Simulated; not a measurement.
Values are calculated unless marked as measured or tabulated.
The astatine anion At-, [Rn], held by a Watson sphere: a shell of charge +0.94 at radius R that stands for the Madelung well of a crystal (potential energy -0.94/R inside, -0.94/r outside, in hartree with lengths in bohr). Code: a radial shooting solver on a logarithmic mesh with Libxc functionals. Model: scalar-relativistic Kohn-Sham, LB94 model potential, spin-polarised, spherical densities, point nucleus. Response by self-consistent Sternheimer equations with the Hartree and adiabatic LDA kernel, the relativistic mass of each level held fixed and spin-orbit coupling left out. The sphere does not respond.

| R (bohr) | e(5d) (eV) | e(6s) (eV) | e(6p) (eV) | <r> 6p (bohr) | sum of <r^2> (bohr^2) | X-ray form factor at sin(theta)/lambda = 0.2 1/angstrom | alpha (bohr^3) |
|---|---|---|---|---|---|---|---|
| 2.97 | -44.561 | -23.658 | -10.632 | 2.639 | 84.13 | 71.661 | 45.18 |
| 4.01 | -43.511 | -22.458 | -9.501 | 2.714 | 87.35 | 71.638 | 55.25 |
| 4.11 | -43.417 | -22.357 | -9.399 | 2.718 | 87.56 | 71.638 | 56.12 |
| 6.18 | -41.810 | -20.702 | -7.721 | 2.761 | 89.77 | 71.644 | 67.59 |
| 6.26 | -41.761 | -20.654 | -7.672 | 2.762 | 89.81 | 71.644 | 67.81 |
| 6.54 | -41.599 | -20.491 | -7.508 | 2.763 | 89.90 | 71.644 | 68.52 |

Time and hardware: 6 timed runs behind this needed 0.39 to 0.4 s of wall time each (median 0.4 s), on one thread (processor not recorded).
